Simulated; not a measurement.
Kinetic energies: the exact non-interacting value of the Kohn-Sham orbitals and orbital-free approximations, in hartree. Species: Cd2+ [Kr] 4d10; Mn2+ [Ar] 3d5; Hg2+ [Xe] 4f14 5d10; Pa79+ [Ne] 3s2. All-electron calculation, non-relativistic Kohn-Sham, exchange-only LDA, spin-polarised, spherical densities, point nucleus. Program: a radial shooting solver on a logarithmic mesh with Libxc functionals. Every spin shell is full or empty, so the densities are truly spherical. Functionals are evaluated on that one density, not self-consistently.

functional       Cd2+     Mn2+     Hg2+    Pa79+
exact         5456.96  1145.78  18395.1  16529.6
Thomas-Fermi   5164.7   1069.8    17545    15464
TF + vW        7461.3   1673.6    24054    24185
TF + vW/9      5419.8   1136.9    18268    16433
TF + vW/5      5624.0   1190.5    18846    17208
LC94           5460.6   1145.4    18397    16550
APBEK          5463.7   1146.6    18402    16564
revAPBEK       5473.6   1149.7    18427    16611
LKT            6519.4   1437.1    21318    20806
PG1            6292.2   1378.1    20673    19967
Ernzerhof      5435.4   1142.1    18306    16521

Timing: 4 timed runs behind this took 0.08 to 0.24 s of wall time each, on one thread (processor not recorded).
